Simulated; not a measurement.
Q: Charge is removed step by step from the 4d (averaged over the sub-levels emptied) level of neutral zirconium, starting from [Kr] 4d2 5s2. Calculated with a radial shooting solver on a logarithmic mesh with Libxc functionals: Dirac Kohn-Sham, PBE, spin-unpolarised, spherical densities, finite nucleus; open shells are shared between the two j in proportion to 2j + 1; Fermi nuclear charge, rms radius 4.2694 fm. At the starting occupation the eigenvalue is -3.600 eV. Estimate the energy to remove one whole electron from this level, the eigenvalue at the end, and how far E(n) bends from a straight line.

A: Delta-SCF 7.663 eV; final eigenvalue -12.088 eV; the deviation from the straight line is -1.063 eV at 0.5 electron removed, the largest on the grid computed. Slater's transition state (half an electron removed) gives 7.572 eV. Integrating minus the eigenvalue over the occupation (Janak's theorem) gives 7.663 eV. The mean slope of the eigenvalue, de/dn, is 8.49 eV per electron.

Run times: 9 timed runs behind this took 0.12 to 0.13 s of wall time each (median 0.13 s), on one thread (processor not recorded).
